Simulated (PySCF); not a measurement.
The vertical singlet excitations below were computed for one of the candidates. Method used: PySCF, TDDFT PBE0/def2-SVPD, vertical, gas phase, core orbitals frozen in the response. Geometries: GFN2-xTB, one conformer each.

| state | E (eV) | f | main configurations (H = HOMO, L = LUMO) |
| --- | --- | --- | --- |
| S1 | 5.01 | 0.740 | H→L (93%) |
| S2 | 5.65 | 0.0011 | H-1→L (77%), H-1→L+1 (22%) |
| S3 | 6.16 | 0.192 | H→L+1 (92%) |
| S4 | 6.27 | 0.0001 | H→L+2 (91%) |
| S5 | 6.51 | 0.0035 | H→L+3 (69%), H→L+4 (22%) |
| S6 | 6.77 | 0.039 | H-2→L (52%), H→L+5 (47%) |

Triplets computed (Tamm–Dancoff): 2.97, 4.91 eV.

Orbital energies (eV): HOMO-3 -9.90, HOMO-2 -9.06, HOMO-1 -8.62, HOMO -6.53, LUMO -1.18, LUMO+1 0.23, LUMO+2 0.83.

Task: Which structure fits? All have the formula C6H8O2.
A. `O=COC1=CCCC1`
B. `C/C=C\C=C\OC=O`
C. `C=C(/C=C/C)C(=O)O`
D. `C=CCC(=O)OC=C`

Result: B. Its S1 lies at 5.01 eV; the nearest of the others has S1 at 4.75 eV. S1 is HOMO→LUMO (93%). Löwdin shares by element: HOMO carbon 74% or more (atoms not listed hold the other 26%); LUMO carbon 63% or more (atoms not listed hold the other 37%). At the same level the other candidates give, for their lowest levels:
- `O=COC1=CCCC1`: 5.58 eV (f 0.139); 5.64 eV (f 0.002); 6.50 eV (f 0.001); 7.08 eV (f 0.002); 7.26 eV (f 0.129); T1 4.10 eV; HOMO -6.93, LUMO -0.47 eV
- `C=C(/C=C/C)C(=O)O`: 4.75 eV (f 0.157); 4.99 eV (f 0.037); 6.14 eV (f 0.420); 6.45 eV (f 0.002); 6.55 eV (f 0.013); T1 2.93 eV; HOMO -6.79, LUMO -1.46 eV
- `C=CCC(=O)OC=C`: 5.78 eV (f 0.001); 6.23 eV (f 0.269); 6.41 eV (f 0.111); 6.95 eV (f 0.012); 7.17 eV (f 0.029); T1 4.23 eV; HOMO -7.52, LUMO -0.55 eV

The values belong to the conformer `[CH3:1]/[CH:2]=[CH:3]\[CH:4]=[CH:5]\[O:6][CH:7]=[O:8]`: C2–C3–C4–C5 180°, C4–C5–O6–C7 180°, C5–O6–C7–O8 0°.

Cost: 4 timed runs behind this (TDDFT PBE0/def2-SVPD; inputs of 16 atoms) took 48 to 88 s of wall time each, on one thread of various Arm Neoverse and Intel Xeon processors. The hosts were shared, so the times are rough.
